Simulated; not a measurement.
All-electron atom: Sg X in [Hg] 5f11 6p5 6d1 (not the ground configuration).

Method: scalar-relativistic Kohn-Sham, LDA (Slater exchange, Perdew-Wang correlation), spin-polarised, spherical densities, point nucleus; open shells are filled with parallel spins first (spin-orbit coupling, left out, can overturn this in heavy ions); computed with a radial shooting solver on a logarithmic mesh with Libxc functionals.

Energy parts (eV):
| part | energy |
|---|---|
| total | -1101824.36 |
| kinetic | 1410570.87 |
| electron-nucleus | -2881021.38 |
| Hartree | 384686.80 |
| exchange-correlation | -16060.65 |

Orbitals (lengths in bohr, moments of r in powers of bohr; r(max) is where P^2 peaks):
| orbital | occ. | eigenvalue (eV) | <r^2> | <r^4> | <r> | r(max) |
|---|---|---|---|---|---|---|
| 1s up | 1 | -166562.1 | 0.0001688 | 8.676e-08 | 0.01082 | 0.006031 |
| 1s down | 1 | -166562.1 | 0.0001688 | 8.676e-08 | 0.01082 | 0.006031 |
| 2s up | 1 | -33138.36 | 0.002476 | 0.00001098 | 0.04543 | 0.03798 |
| 2s down | 1 | -33138.20 | 0.002476 | 0.00001098 | 0.04542 | 0.03798 |
| 2p up | 3 | -25743.15 | 0.002457 | 0.00001218 | 0.04467 | 0.03434 |
| 2p down | 3 | -25742.98 | 0.002456 | 0.00001218 | 0.04467 | 0.03434 |
| 3s up | 1 | -8843.852 | 0.01601 | 0.0003890 | 0.1181 | 0.1091 |
| 3s down | 1 | -8843.109 | 0.01601 | 0.0003889 | 0.1181 | 0.1091 |
| 3p up | 3 | -6856.681 | 0.01855 | 0.0005386 | 0.1263 | 0.1162 |
| 3p down | 3 | -6855.882 | 0.01855 | 0.0005386 | 0.1263 | 0.1162 |
| 3d up | 5 | -5530.186 | 0.01570 | 0.0004273 | 0.1160 | 0.09578 |
| 3d down | 5 | -5529.498 | 0.01570 | 0.0004273 | 0.1160 | 0.09577 |
| 4s up | 1 | -2547.567 | 0.07196 | 0.007379 | 0.2525 | 0.2418 |
| 4s down | 1 | -2546.951 | 0.07196 | 0.007378 | 0.2525 | 0.2418 |
| 4p up | 3 | -1903.984 | 0.08882 | 0.01141 | 0.2797 | 0.2668 |
| 4p down | 3 | -1903.400 | 0.08881 | 0.01140 | 0.2797 | 0.2668 |
| 4d up | 5 | -1398.831 | 0.09574 | 0.01389 | 0.2887 | 0.2693 |
| 4d down | 5 | -1398.187 | 0.09570 | 0.01387 | 0.2887 | 0.2693 |
| 4f up | 7 | -908.2969 | 0.08812 | 0.01320 | 0.2761 | 0.2280 |
| 4f down | 7 | -907.4722 | 0.08806 | 0.01317 | 0.2760 | 0.2280 |
| 5s up | 1 | -731.0681 | 0.2832 | 0.1113 | 0.5033 | 0.4857 |
| 5s down | 1 | -728.9617 | 0.2828 | 0.1110 | 0.5030 | 0.4854 |
| 5p up | 3 | -519.4537 | 0.3729 | 0.1958 | 0.5766 | 0.5506 |
| 5p down | 3 | -516.9832 | 0.3723 | 0.1952 | 0.5761 | 0.5503 |
| 5d up | 5 | -339.2151 | 0.4835 | 0.3425 | 0.6536 | 0.6079 |
| 5d down | 5 | -336.5320 | 0.4827 | 0.3414 | 0.6530 | 0.6074 |
| 5f up | 7 | -171.4513 | 0.7401 | 0.8951 | 0.7994 | 0.6890 |
| 5f down | 4 | -168.5881 | 0.7395 | 0.8957 | 0.7989 | 0.6881 |
| 6s up | 1 | -226.7472 | 1.167 | 1.874 | 1.025 | 0.9718 |
| 6s down | 1 | -223.8355 | 1.168 | 1.880 | 1.026 | 0.9714 |
| 6p up | 3 | -167.5930 | 1.666 | 3.837 | 1.225 | 1.152 |
| 6p down | 2 | -164.8030 | 1.674 | 3.882 | 1.228 | 1.153 |
| 6d up | 1 | -115.8934 | 2.530 | 8.943 | 1.508 | 1.404 |
| 6d down | 0 | -113.4699 | 2.564 | 9.219 | 1.518 | 1.408 |

The highest occupied level is 6d up at -115.89 eV. Spin moment in Bohr magnetons: 5.

The calculation behind this took 0.41 s of wall time on one thread (processor not recorded).
